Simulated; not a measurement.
Results of a calculation; reference values are marked as such.
All-electron atom: neutral oganesson in [Rn] 5f14 6d10 7s2 7p6 (a chosen configuration; the ground configuration is not known). Code: a radial shooting solver on a logarithmic mesh with Libxc functionals. Model: scalar-relativistic Kohn-Sham, PBE, spin-polarised, spherical densities, finite nucleus; Fermi nuclear charge, rms radius 6.14 fm (estimated from 0.836 A^(1/3) + 0.57 fm).

Local quantities along the radius. ELF = 1/(1 + alpha^2) is the electron localisation function; alpha = (tau - tau_W)/tau_unif compares the Pauli kinetic energy density with that of the uniform gas (summed over spins). tau is taken from the large components.

```
   r/bohr * ELF (the largest magnitude, 1, reaches the edge; | marks zero)
0.0009413 |                                                      *
 0.001096 |                                                      *
 0.001286 |                                                      *
 0.001509 |                                                      *
 0.001757 |                                                      *
 0.002062 |                                                      *
 0.002419 |                                                      *
 0.002839 |                                                      *
 0.003305 |                                                      *
 0.003879 |                                                     *
 0.004552 |                                                    *
 0.005299 |                                                  *
 0.006219 |                                              *
 0.007298 |                                      *
 0.008564 |                             *
  0.00997 |                     *
   0.0117 |                 *
  0.01373 |                   *
  0.01598 |                        *
  0.01876 |                                *
  0.02201 |                                      *
  0.02583 |                                         *
  0.03007 |                                        *
  0.03529 |                                  *
  0.04141 |                         *
  0.04821 |                   *
  0.05657 |                    *
  0.06639 |                            *
  0.07791 |                                   *
   0.0907 |                                     *
   0.1064 |                               *
   0.1249 |                    *
   0.1454 |                   *
   0.1706 |                            *
   0.2002 |                                    *
    0.235 |                                    *
   0.2736 |                           *
    0.321 |                *
   0.3767 |                     *
   0.4386 |                                *
   0.5147 |                                  *
    0.604 |                             *
   0.7088 |                        *
   0.8251 |                        *
   0.9683 |                            *
    1.136 |                              *
    1.323 |                           *
    1.552 |                        *
    1.822 |                        *
    2.138 |                            *
    2.489 |                                *
    2.921 |                                   *
    3.427 |                                 *
     3.99 |                           *
    4.682 |                *
    5.495 |      *
    6.448 | *
    7.507 *
    8.809 *
```

On this mesh the ELF has minima near r = 0.012, 0.048, 0.15, 0.32, 0.71, 1.6 bohr, which separate the shells, and maxima near 0.026 (0.76), 0.091 (0.69), 0.20 (0.68), 0.51 (0.64), 1.1 (0.56), 2.9 (0.65).

Timing: the run behind this took 0.35 s on one thread of Arm Neoverse V2. The host was shared with other jobs.
